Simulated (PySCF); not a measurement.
Ground-state electric properties of a mixed set of molecules.

All values: B3LYP/def2-SVPD (PySCF) at GFN2-xTB geometries, gas phase, one conformer each. Core orbitals are frozen in the response; Δα² is half the sum of the squared differences of the principal polarisabilities.

**Question.** Rank by polarisability anisotropy Δα, lowest first.
A. `[CH3:1][O:2][CH2:3][S@@:4]([CH3:5])=[O:6]` with C1–O2–C3–S4 -80°, O2–C3–S4–C5 -48°
B. `[CH3:1][O:2][CH2:3][C:4](=[O:5])[Cl:6]` with C1–O2–C3–C4 72°, O2–C3–C4–O5 -2°
C. `[CH:1]#[C:2][c:3]1[cH:4][o:5][c:6]([S:7][CH3:8])[p:9]1` with O5–C6–S7–C8 0°
D. `[CH3:1][CH2:2][O:3][CH2:4][C:5]([NH2:6])=[O:7]` with C1–C2–O3–C4 180°, C2–O3–C4–C5 180°, O3–C4–C5–N6 0°, C4–C5–N6–H 0° and 180° (2-ethoxyacetamide)
E. `[CH:1]#[C:2][P:3]([C:4]#[CH:5])[CH2:6][CH3:7]` with C2–P3–C6–C7 73°
F. `CC1=NC(F)=CC(F)=P1`

**Answer.** A (1.60 Å³), D (3.77 Å³), B (4.00 Å³), E (5.46 Å³), F (7.84 Å³), C (16.40 Å³).

**Question.** Rank by HOMO–LUMO gap, highest first.
A. `O=COCCCl`
B. `c1(pc(nc(F)c1)C)F`
C. `C#CP(C#C)CC`
D. `C#CC1=COC(SC)=P1`
E. `O=C(COCC)N`
F. `O(C)C[S@@](C)=O`

**Answer.** A (7.74 eV), E (7.39 eV), F (6.33 eV), C (6.13 eV), B (5.11 eV), D (4.64 eV).

All values together:

```
         SMILES   formula  μ (D)  HOMO (eV)  LUMO (eV)  α (Å³)  Δα (Å³)  electrons  α per electron (Å³)
 C#Cc1coc(SC)p1   C6H5OPS   2.75      -5.86      -1.21   18.65    16.40         80                0.233
     COCC(=O)Cl  C3H5ClO2   2.37      -7.87      -1.61    8.98     4.00         56                0.160
Cc1nc(F)cc(F)p1  C5H4F2NP   0.84      -7.29      -2.18   13.52     7.84         74                0.183
       O=COCCCl  C3H5ClO2   2.11      -8.43      -0.69    8.74     3.58         56                0.156
  COC[S@@](C)=O   C3H8O2S   2.70      -6.30       0.03   10.29     1.60         58                0.177
     CCOCC(N)=O   C4H9NO2   4.04      -7.16       0.23   10.05     3.77         56                0.179
    C#CP(C#C)CC     C6H7P   1.27      -6.80      -0.66   14.04     5.46         58                0.242
```

Conformers: `[CH:1]#[C:2][c:3]1[cH:4][o:5][c:6]([S:7][CH3:8])[p:9]1` with O5–C6–S7–C8 0°; `[CH3:1][O:2][CH2:3][C:4](=[O:5])[Cl:6]` with C1–O2–C3–C4 72°, O2–C3–C4–O5 -2°; `[O:1]=[CH:2][O:3][CH2:4][CH2:5][Cl:6]` with O1–C2–O3–C4 -1°, C2–O3–C4–C5 77°, O3–C4–C5–Cl6 172°; `[CH3:1][O:2][CH2:3][S@@:4]([CH3:5])=[O:6]` with C1–O2–C3–S4 -80°, O2–C3–S4–C5 -48°; `[CH3:1][CH2:2][O:3][CH2:4][C:5]([NH2:6])=[O:7]` with C1–C2–O3–C4 180°, C2–O3–C4–C5 180°, O3–C4–C5–N6 0°, C4–C5–N6–H 0° and 180°; `[CH:1]#[C:2][P:3]([C:4]#[CH:5])[CH2:6][CH3:7]` with C2–P3–C6–C7 73°.

**Question.** How closely does the mean polarisability follow the number of electrons in this set?

**Answer.** The correlation coefficient is 0.86; α per electron runs from 0.156 to 0.242 Å³.

Run times: 7 timed runs behind this (TDDFT B3LYP/def2-SVPD; inputs of 11 to 16 atoms) took 24 s to 1.9 min of wall time each (median 60 s), on one thread of Arm Neoverse V1 or Arm Neoverse V2 (where recorded). Some hosts were shared with other jobs, which can slow a run.
